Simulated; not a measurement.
One change: `C[SiH]([SiH3])C=S` becomes `C=N[SiH](C)[SiH3]`.

PBE0-D4/def2-TZVP geometries, multiplicity 1. Each molecule was computed in one conformer, which needn't be the lowest.

```json
{"property": "LUMO energy (PBE/def2-TZVPP) / eV", "`C[SiH]([SiH3])C=S`": "-3.57"}
{"property": "size of the dipole moment (PBE/def2-TZVPP) / D", "`C[SiH]([SiH3])C=S`": "1.49"}
{"property": "HOMO–LUMO gap (B3LYP/def2-TZVPP) / eV", "`C[SiH]([SiH3])C=S`": "3.26"}
{"property": "HOMO energy (B3LYP/def2-TZVPP) / eV", "`C[SiH]([SiH3])C=S`": "-6.12"}
{"property": "LUMO energy (ωB97M-V/def2-TZVPP) / eV", "`C[SiH]([SiH3])C=S`": "-0.59"}
{"property": "HOMO energy (ωB97M-V/def2-TZVPP) / eV", "`C[SiH]([SiH3])C=S`": "-8.54"}
```

**Question.** Give the same properties after the change, and the shifts. (Best estimate.)

**Answer.** The calculation gave: 
```
                                      property  `C=N[SiH](C)[SiH3]`  shift
             LUMO energy (PBE/def2-TZVPP) / eV                -2.03   1.54
size of the dipole moment (PBE/def2-TZVPP) / D                 2.00   0.51
         HOMO–LUMO gap (B3LYP/def2-TZVPP) / eV                 5.65   2.39
           HOMO energy (B3LYP/def2-TZVPP) / eV                -6.85  -0.73
         LUMO energy (ωB97M-V/def2-TZVPP) / eV                 1.19   1.78
         HOMO energy (ωB97M-V/def2-TZVPP) / eV                -9.41  -0.87
```

With PBE0 the HOMO falls by 0.71 eV and the LUMO rises by 1.74 eV, so the gap widens by about 2.45 eV. PBE moves the HOMO by -0.52 eV and ωB97M-V by -0.87 eV. Dipoles are sizes alone; their direction can turn.

B3LYP here is the variant with VWN-RPA as its local correlation; programs differ in this.

Positive LUMOs are unbound, so they and the gaps depend on the basis.

Wall-clock times of runs on species here (13 to 14 atoms): PBE0-D4/def2-TZVPP single point (2 runs), 3.9 to 7 s each; wB97M-V/def2-TZVPP single point (2 runs), 15 to 26 s each; PBE0-D4/def2-TZVP relaxation (2 runs), 46 to 65 s each. They ran on 4 threads of Arm Neoverse N1 or Arm Neoverse V2. The hosts were shared with other jobs. The program was a development build.
